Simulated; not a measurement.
Several settings on one geometry of [MnCl4(bpy)]- (C₁₀H₈Cl₄MnN₂⁻) (that of the charge -1 triplet, PBE-D4/def2-SVP). The program on 2 threads of AMD EPYC 7R13 on a shared host and a share (18 GiB) of an NVIDIA H100 80GB HBM3; times are rough.

Cartesian coordinates in Å:
```
Mn -1.5305 -1.5331 -0.0081
Cl -1.3892 -1.4353 2.2882
Cl -1.4504 -1.4094 -2.3049
N 0.4715 -1.3538 -0.0191
C 1.3386 -2.3860 -0.0461
C 2.7198 -2.2059 -0.0281
C 3.2397 -0.8888 0.0195
C 2.3491 0.1774 0.0427
C 0.9539 -0.0636 0.0210
C -0.0654 0.9537 0.0251
C 0.1733 2.3494 0.0368
C -0.8946 3.2381 0.0172
C -2.2112 2.7155 -0.0156
C -2.3891 1.3339 -0.0243
N -1.3551 0.4687 -0.0006
H 0.8606 -3.3793 -0.0771
H 3.3790 -3.0857 -0.0477
H 4.3258 -0.7093 0.0378
H 2.7160 1.2131 0.0781
H 1.2087 2.7183 0.0573
H -0.7169 4.3245 0.0245
H -3.0923 3.3729 -0.0330
H -3.3817 0.8542 -0.0468
Cl -3.7924 -1.4743 0.0267
Cl -1.4671 -3.7953 -0.0237
```

Totals from different functionals, basis sets or treatments of relativity can't be compared as stabilities.

DK, ANO-RCC and x2c sets are all-electron and run with scalar relativity unless a key says otherwise.

(1) Give the basis size and estimate the energy, ⟨S²⟩ and time of these runs.

| run | method | charge | state | further keys |
| --- | --- | --- | --- | --- |
| 1 | UKS r2SCAN0-D3(BJ)/def2-mTZVPP | -1 | triplet | fitting: {mean_field: def2-universal-jkfit}; scf: {omitted_lower_state_checks: [starts]}; forces asked |
| 2 | UKS PBE0-D3(BJ)-ATM/ANO-RCC-VTZP | -1 | triplet | fitting: {mean_field: def2-universal-jkfit} |
| 3 | UKS r2SCANh/cc-pVTZ | -1 | triplet | fitting: {mean_field: def2-universal-jkfit}; final_grid: {core_spheres: 20, valence_spheres: 16, degree: 47}; scf: {omitted_lower_state_checks: [starts]}; forces asked |
| 4 | UKS ωB97/cc-pVTZ-DK | -1 | triplet | fitting: {mean_field: def2-universal-jkfit}; scf: {omitted_lower_state_checks: [starts]}; forces asked |

Results:

(1) 
```json
{"run": "1", "functions": "419", "energy (Eh)": "-3487.1481", "⟨S²⟩": "2.15", "wall time": "61 s"}
{"run": "2", "functions": "667", "energy (Eh)": "-3499.8492", "⟨S²⟩": "2.22", "wall time": "91 s"}
{"run": "3", "functions": "676", "energy (Eh)": "-3487.3045", "⟨S²⟩": "2.59", "wall time": "20 s"}
{"run": "4", "functions": "676", "energy (Eh)": "-3501.1603", "⟨S²⟩": "2.03", "wall time": "76 s"}
```

The highest occupied level of an anion often lies above zero with these methods, and sets without diffuse functions describe the outer electron poorly. At UKS r2SCAN0-D3(BJ)/def2-mTZVPP, UKS PBE0-D3(BJ)-ATM/ANO-RCC-VTZP, UKS r2SCANh/cc-pVTZ the charge -1 triplet is spin-contaminated (final ⟨S²⟩ up to 2.59, 2.00 for a pure state).
